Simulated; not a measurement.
Consider the formal exchange of groups at the Al–C bond: `[OH][AlH]/[CH]=C/F` + `C=S` → `[OH][AlH][CH]=S` + `C=CF`.

Calculated with an electronic-structure code (gas phase, PBE0-D4/def2-TZVP geometries, no zero-point term in ΔE). CCSD(T)/CBS adds triple-zeta CCSD(T) − MP2 to the extrapolated MP2 energy (def2 sets, frozen cores). This one scheme is used for every species. DFT in def2-TZVPP. One conformer a species, not always the lowest.

`[OH][AlH]/[CH]=C/F`:

Z-matrix (Å, degrees):
```
Al
C 1 1.922
O 1 1.699 2 114.3
H 1 1.582 2 124.8 3 180.0
C 2 1.325 1 118.8 3 -0.2
H 2 1.088 1 124.6 3 179.9
H 3 0.955 1 123.8 2 180.0
F 5 1.339 2 123.2 1 -180.0
H 5 1.086 2 125.9 1 0.0
```

`C=S`:

Z-matrix (Å, degrees):
```
C
S 1 1.599
H 1 1.090 2 122.2
H 1 1.090 2 122.2 3 -180.0
```

`[OH][AlH][CH]=S`:

Cartesian coordinates in Å:
```
O 0.864 1.476 0.744
Al 0.717 0.295 -0.456
C -0.787 -0.967 -0.242
S -1.740 -0.761 1.052
H 0.223 1.477 1.458
H 1.756 0.271 -1.639
H -1.033 -1.791 -0.918
```

`C=CF`:

Cartesian coordinates in Å:
```
C -0.313 0.531 0.334
C 0.234 -0.452 -0.349
F 1.199 -1.225 0.158
H -0.003 0.760 1.345
H -1.091 1.125 -0.126
H -0.025 -0.739 -1.362
```

```
  level  ΔE (kcal/mol)
ωB97X-V            3.9
   PBE0            3.9
```

(1) What does CCSD(T)/CBS give? (Estimate.)

Largest T1 diagnostic among the species: 0.016.

## Answers

(1) The calculation gave: +3.3 kcal/mol. The listed levels differ from it by 0.6, 0.6 kcal/mol.

Leaving LDA and LC-ωPBE aside and taking each functional with its dispersion term where it has one, the values, not all of them listed here, spread over 0.8 kcal/mol, from BLYP-D4 to B97M-V.

CCSD(T)/CBS has its own doubt, a few kJ/mol and more with outer-core shells, so smaller differences from it don't rank the levels.

Wall times of runs on species here (4 to 9 atoms): BLYP-D4/def2-TZVPP single point (4 runs), 0.55 to 2.8 s each; PBE0-D4/def2-TZVPP single point (4 runs), 0.6 to 3.2 s each; B97M-V/def2-TZVPP single point (4 runs), 2.3 to 11 s each; wB97X-V/def2-TZVPP single point (4 runs), 1.9 to 9 s each; CCSD(T)/def2-TZVPP single point (4 runs), 1.8 s to 2.1 min each; PBE0-D4/def2-TZVP vibrational analysis (4 runs), 12 s to 2.4 min each. They ran on 2 threads of Arm Neoverse V1 or Arm Neoverse V2 (where recorded). Some hosts were shared with other jobs. The program was a development build.
